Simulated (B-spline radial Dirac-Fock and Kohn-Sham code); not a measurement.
X-ray scattering factor of Rn⁵⁷⁺

System: Rn⁵⁷⁺, [Ar] 3d10 4s1.

Level of theory: relativistic Hartree-Fock (Dirac-Fock) wave functions, averaged over the configuration; a radial atomic solver. f₀ is the Fourier transform of the spherical electron density, S the Waller-Hartree incoherent function, and s = sin θ/λ. The electron scattering factor follows from the Mott-Bethe formula f_e = 0.023934 Å⁻¹·(Z − f₀)/s².

| s (Å⁻¹) | f₀ | S | f_e (Å) |
| --- | --- | --- | --- |
| 0 | 29.000 | 0.000 | – |
| 0.05 | 28.988 | 0.012 | 545.806 |
| 0.1 | 28.954 | 0.047 | 136.535 |
| 0.15 | 28.896 | 0.106 | 60.744 |
| 0.2 | 28.815 | 0.187 | 34.216 |
| 0.25 | 28.712 | 0.291 | 21.938 |
| 0.3 | 28.587 | 0.415 | 15.268 |
| 0.35 | 28.441 | 0.559 | 11.246 |
| 0.4 | 28.273 | 0.721 | 8.635 |
| 0.45 | 28.085 | 0.901 | 6.845 |
| 0.5 | 27.878 | 1.097 | 5.564 |
| 0.6 | 27.407 | 1.530 | 3.895 |
| 0.7 | 26.868 | 2.009 | 2.888 |
| 0.8 | 26.268 | 2.524 | 2.234 |
| 0.9 | 25.615 | 3.065 | 1.784 |
| 1 | 24.917 | 3.625 | 1.462 |
| 1.1 | 24.183 | 4.198 | 1.223 |
| 1.2 | 23.419 | 4.779 | 1.040 |
| 1.4 | 21.836 | 5.954 | 0.784 |
| 1.6 | 20.222 | 7.133 | 0.615 |
| 1.8 | 18.625 | 8.298 | 0.498 |
| 2 | 17.079 | 9.435 | 0.412 |
| 2.5 | 13.595 | 12.058 | 0.277 |
| 3 | 10.800 | 14.299 | 0.200 |
| 3.5 | 8.718 | 16.194 | 0.151 |
| 4 | 7.257 | 17.813 | 0.118 |
| 5 | 5.600 | 20.391 | 0.077 |
| 6 | 4.740 | 22.287 | 0.054 |

f₀ starts at the number of electrons, 29, and has fallen to half at s ≈ 2.37 Å⁻¹. The sum of ⟨r²⟩ over the electrons is 0.6296 bohr². For an ion f_e diverges as s goes to zero, because of the net charge.

Values without a named source are computed, but for edge energies of neutral atoms, which are taken from tables.
